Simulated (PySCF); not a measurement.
Computed spin Hamiltonian

Species: C2H8NSi (doublet state).
Z-matrix (Å and degrees, GFN2-xTB geometry), rows numbered from 1:
```
C 
C   1  1.4714
N   2  1.4657  1  109.91
Si  3  1.7220  2  123.46  1   -85.47
H   1  1.0738  2  120.63  3   -94.52
H   1  1.0740  2  118.55  3    65.45
H   2  1.0946  1  111.40  3   120.29
H   2  1.0936  1  111.54  3  -117.87
H   3  1.0103  2  110.67  1    61.29
H   4  1.4609  3  103.87  2  -173.35
H   4  1.4716  3  116.01  2    66.55
H   4  1.4622  3  105.16  2   -53.71
```

The hyperfine couplings belong to this conformer and change with its torsions.

Identity: `[CH2]CN[SiH3]` [radical].

Method: UKS B3LYP, pcH-1 on C H N Si, non-relativistic, mean-field spin-orbit, GIAO (PySCF). The structure is a single GFN2-xTB conformer in the gas phase; no vibrational or solvent corrections. Couplings are sensitive to structure, and on GFN2-xTB geometries they can be far from those on DFT ones. The SCF solution wasn't tested for stability.

| Property | Result |
| --- | --- |
| g1, g2, g3 | 2.00221, 2.00239, 2.00278 |
| g_iso | 2.00246 |
| Form of g | rhombic: the two nearest values differ by 31 % of g3 − g1 |
| ⟨S²⟩ | 0.7540 (exact 0.7500) |
| α and β electrons | 21, 20 |
| HOMO–LUMO gap, α and β orbitals | 6.17, 4.78 eV |
| Total energy | -425.23844 Eh |
| Basis functions | 190 |

Hyperfine couplings atom by atom, in MHz; T1 to T3 are the principal values of the dipolar part:

```
atom  isotope  a_iso  of which spin–orbit     T1     T2     T3  Mulliken spin population
  C1      13C   95.9                 -0.1  -79.4  -78.8  158.3                      1.05
  C2      13C  -24.1                  0.0   -1.5   -1.2    2.7                     -0.07
  N3      14N   19.8                  0.0   -5.6   -5.5   11.1                      0.08
 Si4     29Si    3.5                  0.0   -0.9    0.2    0.7                      0.00
  H5       1H  -59.1                  0.0  -38.3   -0.5   38.8                     -0.04
  H6       1H  -57.4                  0.0  -37.7   -1.1   38.9                     -0.04
  H7       1H    2.1                  0.0   -6.0   -3.5    9.5                      0.00
  H8       1H   46.4                  0.0   -6.3   -3.2    9.5                      0.02
  H9       1H   -7.2                  0.0   -9.8   -2.1   11.9                      0.00
 H10       1H    3.2                  0.0   -1.1   -0.8    2.0                      0.00
 H11       1H    0.2                  0.0   -1.8   -1.4    3.2                      0.00
 H12       1H    0.9                  0.0   -1.3   -1.0    2.3                      0.00
```

The Mulliken spin populations are largest on C1 (+1.05), N3 (+0.08) and C2 (-0.07). C1 is the only atom above +0.15. The positive populations add up to 1.15 and the negative ones to -0.15, together 2S = 1. The angles at C1 add up to 357.0°, so it is nearly planar; its axial dipolar tensor and the negative couplings of its protons fit spin in a p orbital normal to that plane.

Axes: g3 points within 10° of the C1–C2 bond.

Under fast tumbling the dipolar parts average out, and these isotropic splittings remain: 2 × 1H (H5/H6, I = 1/2, 3 lines) with 2.08 mT, 2 × 1H (H7/H8, I = 1/2, 3 lines) with 0.87 mT, 1 × 14N (N3, I = 1, 3 lines) with 0.71 mT, 1 × 1H (H9, I = 1/2, 2 lines) with 0.26 mT and 3 × 1H (H10/H11/H12, I = 1/2, 4 lines) with 0.05 mT.

Means are taken over nuclei equivalent by connectivity, which assumes that they swap fast. The 1H value of +24.3 MHz is a mean of couplings from 2.1 to 46.4 MHz in this one geometry, not an average over conformers.

The 13C coupling of C1 (95.9 MHz) shows only in satellite lines or after enrichment, since that isotope makes up about 1.07 % of natural carbon.

Cost: the PySCF run behind this (12 atoms in its input) took 25 s on one thread of Arm Neoverse V2, with a peak memory of 0.66 GiB. The host was shared with other jobs, which can slow a run.
